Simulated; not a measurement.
Coupled-cluster run, CH5BClFOSi (`FCO[SiH2]BCl`).

```yaml
crystal:
  periodic: [false, false, false]
  atoms:
    - {symbol: F, position_ang: [-1.046990, 0.515460, 1.633382]}
    - {symbol: C, position_ang: [-1.746439, -0.166556, 0.653127]}
    - {symbol: O, position_ang: [-0.890911, -0.900406, -0.120276]}
    - {symbol: Si, position_ang: [0.392213, -0.215062, -0.935510]}
    - {symbol: B, position_ang: [1.980355, 0.189455, 0.236696]}
    - {symbol: Cl, position_ang: [3.271816, 1.126697, -0.462226]}
    - {symbol: H, position_ang: [-2.440689, -0.843341, 1.156085]}
    - {symbol: H, position_ang: [-2.279638, 0.594204, 0.068993]}
    - {symbol: H, position_ang: [-0.079737, 1.032573, -1.604687]}
    - {symbol: H, position_ang: [0.772161, -1.215106, -1.966564]}
    - {symbol: H, position_ang: [2.133160, -0.174919, 1.361479]}
basis:
  gaussian: {orbitals: def2-TZVPP}
correlation: {method: ccsd_t}
```

```sh
$ dft run in.yaml --threads 4 --pin off --events-out ev --progress --plain --max-ram 10444MiB
```

Log, shortened:

```
Functional definition: HF
1678 factors; integrals over basis functions are off by at most 8.3e-4 eV
mean field evaluation 1: about -26891.5545 eV, gradient 3.7e1 eV
mean field evaluation 2: about -26891.8820 eV, gradient 3.8e1 eV
mean field evaluation 4: about -26895.1437 eV, gradient 4.2e0 eV
mean field evaluation 8: about -26895.2128 eV, gradient 3.5e-1 eV
mean field -26895.21323715 eV, -988.3808562350 hartree, gradient 2.2e-6 eV, S^2 0.000000; 0 other end points of the search recorded, 0 dependent functions left out
14 core orbitals not correlated: weight in the atoms' cores, before any rotation towards them, 1.000 or more for the frozen orbitals, at most 0.000 for the correlated occupied ones
reference -26895.21323715 eV, -988.3808562350 hartree; 18, 18 occupied and 246, 246 virtual orbitals, 1678 factors
second order -28.68318799 eV of doubles, -0.00000000 eV of singles
cycle   1  -29.30219215 eV  change   -6.2e-1 eV  update   1.2e-1
cycle   2  -30.00177496 eV  change   -7.0e-1 eV  update   3.4e-2
cycle   3  -30.15890590 eV  change   -1.6e-1 eV  update   1.8e-2
cycle   4  -30.13891017 eV  change    2.0e-2 eV  update   4.8e-3
cycle   5  -30.13659206 eV  change    2.3e-3 eV  update   2.3e-3
cycle   6  -30.13781189 eV  change   -1.2e-3 eV  update   8.0e-4
cycle   7  -30.13736121 eV  change    4.5e-4 eV  update   2.9e-4
cycle   8  -30.13723070 eV  change    1.3e-4 eV  update   1.0e-4
cycle   9  -30.13728810 eV  change   -5.7e-5 eV  update   4.5e-5
cycle  10  -30.13730561 eV  change   -1.8e-5 eV  update   1.6e-5
perturbative correction -1.11656738 eV, -0.0410330944 hartree
Total energy: -26926.46711014 eV, -989.5294148828 hartree
```

It took 3.1 min on 4 threads of an Intel Xeon Platinum 8259CL on a shared host, with 7.9 GiB of host memory at the peak.

MP2 recovers 91.8 % of the CCSD(T) correlation energy and the triples give 3.6 %; T1 = 0.0128.
